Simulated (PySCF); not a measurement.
Correlation energy of Es²⁺ (einsteinium, charge +2)

[Rn] 5f10 7s1, 7s spin antiparallel (an excited configuration). All numbers are calculated (PySCF 2.14, the spin-free X2C one-electron Hamiltonian (Gaussian nucleus), in cc-pVDZ-X2C). Frozen: [Xe] 4f14 5d10; 19 electrons correlated.

MP2 pair energies summed by pair of shells (mhartree):

| pair | energy | share (%) |
| --- | --- | --- |
| 5f-6p | -231.94 | 35.5 |
| 5f-5f | -222.41 | 34.1 |
| 6p-6p | -97.39 | 14.9 |
| 5f-6s | -38.23 | 5.9 |
| 6s-6p | -22.67 | 3.5 |
| 6p-7s | -19.99 | 3.1 |
| 5f-7s | -15.18 | 2.3 |
| 6s-6s | -3.84 | 0.6 |
| 6s-7s | -0.87 | 0.1 |

Total MP2 correlation energy: -652.53 mhartree.

Same-spin part -253.08 and opposite-spin part -399.45 mhartree; SCS-MP2 scales them by 1/3 and 6/5 to -563.70 mhartree.

The reference is one real determinant that mixes LS terms of this configuration.
